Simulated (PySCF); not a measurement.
# ³¹P chemical shifts

Theory: shieldings: GIAO PBE0/pcSseg-1, geometry from GFN2-xTB, in PySCF (rapidly exchanging positions averaged, single conformer, no relativistic terms, no solvent model).

Shieldings were converted by a linear fit to measured shifts: ³¹P (scatter 18.1 ppm rms vs H3PO4, solution or neat liquid). A few per cent of atoms miss by over 2 rms, more outside the fitted compound classes.

Problem. Give the ³¹P shifts of `Cc1pcpcc1F`, `C=CCP(C)(C)=O`.

Solution. 
| compound | environment | δ (ppm) |
| --- | --- | --- |
| [CH3:1][c:2]1[p:3][cH:4][p:5][cH:6][c:7]1[F:8] | P3: phosphorus bonded to 2 C, in a 6-membered ring | 247.8 |
| [CH3:1][c:2]1[p:3][cH:4][p:5][cH:6][c:7]1[F:8] | P5: phosphorus bonded to 2 C, in a 6-membered ring | 237.5 |
| C=CCP(C)(C)=O | phosphorus bonded to 3 C, O | 16.0 |

Problem. Order these by ³¹P shift, lowest first.
A. CP1CCOCC1
B. C#CC[P@@](=O)(O)C(F)(F)F
C. Cc1cpc(F)pc1

Solution. A (-62.2 ppm, phosphorus bonded to 3 C, in a 6-membered ring), B (18.6 ppm, phosphorus bonded to 2 C, 2 O), C (184.7 ppm, phosphorus bonded to 2 C, in a 6-membered ring).

Time and hardware: 5 timed runs behind this (PBE0/pcSseg-1 NMR shielding; inputs of 13 to 18 atoms) took 23 to 76 s of wall time each (median 39 s), on one thread of Arm Neoverse V1 or Arm Neoverse V2 (where recorded). Some hosts were shared with other jobs.
